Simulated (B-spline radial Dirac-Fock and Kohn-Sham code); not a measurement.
Calculated with an atomic code on a B-spline grid, using Dirac-Fock ΔSCF + Breit + QED. Correlation and solid-state effects are left out.

Q: An atom or ion in its tabulated ground configuration has these computed binding energies (the last is its least bound level). Which is it?

```
level  binding energy (eV)
   1s             144912.7
   2s              33113.7
2p1/2              32239.9
2p3/2              26691.1
3p1/2              12290.8
3p3/2              10847.4
   3d              10229.4
```

A: Es⁷⁷⁺: Z = 99 with 22 electrons, [Ar] 3d4. The hydrogen-like estimate √(E/Ry) = 103.2 for the K level lies 4.2 above Z (screening lowers it, relativity raises it); the outermost level, at 10229.4 eV, fixes the charge.

Q: An atom or ion in its tabulated ground configuration has these computed binding energies (the last is its least bound level). Which is it?

```tsv
level	binding energy (eV)
K	75196.5
L1	14311.6
L2	13721.9
M2	4117.1
M5	3279.9
N3	1621.1
N4,5	1428.0
```

A: Os³³⁺: Z = 76 with 43 electrons, [Kr] 4d7. The hydrogen-like estimate √(E/Ry) = 74.3 for the K level lies 1.7 below Z (screening lowers it, relativity raises it); the outermost level, at 1428.0 eV, fixes the charge.

Q: An atom or ion in its tabulated ground configuration has these computed binding energies (the last is its least bound level). Which is it?

```
level  binding energy (eV)
   1s             141566.9
   2s              32446.7
2p3/2              26320.1
   3s              12492.4
3p1/2              12136.6
3p3/2              10757.2
   3d              10173.5
```

A: Cf⁷⁷⁺: Z = 98 with 21 electrons, [Ar] 3d3. The hydrogen-like estimate √(E/Ry) = 102.0 for the K level lies 4.0 above Z (screening lowers it, relativity raises it); the outermost level, at 10173.5 eV, fixes the charge.
